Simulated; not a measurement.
Values are calculated unless marked as measured or tabulated.
Hs2+, 106 electrons, occupied as [Hg] 5f14 6p5.5 6d5 7s1 7p0.5 (fractional occupations, a model configuration).

Code: a radial shooting solver on a logarithmic mesh with Libxc functionals. Model: non-relativistic Kohn-Sham, TPSS, spin-polarised, spherical densities, point nucleus; open shells are filled with parallel spins first (spin-orbit coupling, left out, can overturn this in heavy ions); meta-GGA in the generalised Kohn-Sham scheme; relativity is left out, which matters for an element this heavy.

Energy parts (hartree):
| part | energy |
|---|---|
| total | -37556.5781 |
| kinetic | 37550.2813 |
| electron-nucleus | -88985.8596 |
| Hartree | 14443.9752 |
| exchange-correlation | -564.9751 |

Orbitals (lengths in bohr, moments of r in powers of bohr; <r^-3> diverges for s and p1/2):
orbital  occ.  eigenvalue (hartree)      <r^2>  <r^-3>      <r>
1s up       1             -5153.536  0.0002611       -  0.01398
1s down     1             -5153.534  0.0002611       -  0.01398
2s up       1             -924.0088   0.003962       -  0.05818
2s down     1             -924.0007   0.003962       -  0.05818
2p up       3             -898.5867   0.002898   46400  0.04898
2p down     3             -898.5799   0.002898   46400  0.04898
3s up       1             -246.2583    0.02330       -   0.1431
3s down     1             -246.2555    0.02330       -   0.1431
3p up       3             -233.4066    0.02110   10870   0.1352
3p down     3             -233.4036    0.02110   10870   0.1352
3d up       5             -209.4692    0.01573    2013   0.1164
3d down     5             -209.4637    0.01573    2013   0.1164
4s up       1             -68.41909    0.09894       -   0.2968
4s down     1             -68.41509    0.09893       -   0.2968
4p up       3             -62.14647    0.09777    3035   0.2940
4p down     3             -62.14152    0.09776    3035   0.2940
4d up       5             -50.39421    0.09343   527.2   0.2856
4d down     5             -50.38741    0.09342   527.2   0.2856
4f up       7             -33.88083    0.08058   147.6   0.2646
4f down     7             -33.87392    0.08057   147.6   0.2646
5s up       1             -16.62388     0.3841       -   0.5868
5s down     1             -16.61244     0.3842       -   0.5870
5p up       3             -13.93750     0.4068   822.6   0.6027
5p down     3             -13.92633     0.4069   821.5   0.6028
5d up       5              -9.09286     0.4665   126.3   0.6421
5d down     5              -9.08021     0.4657   126.3   0.6417
6s up       1              -3.18169      1.787       -    1.268
6s down     1              -3.05966      1.752       -    1.255
5f up       7              -3.03036     0.6800   24.98   0.7633
5f down     7              -3.00264     0.6687   25.23   0.7579
6p up       3              -2.34970      2.135   143.1    1.383
6p down   2.5              -2.21186      2.100   149.0    1.370
6d up       5              -1.07343      3.589   14.21    1.777
6d down     0              -0.92258      3.675   14.26    1.793
7s up       1              -0.73318      9.714       -    2.956
7p up     0.5              -0.54081      13.12   20.61    3.430
7d up       0              -0.29168      27.49   1.694    4.958
6f up       0              -0.21740      25.55  0.2928    4.682

The highest occupied level is 7p up at -14.716 eV. The configuration is held as typed, so some empty levels lie below it. The density falls to 0.001 e/bohr^3 at r = 4.37 bohr.

Time and hardware: the calculation behind this needed 0.42 s (wall time) on one thread (processor not recorded).
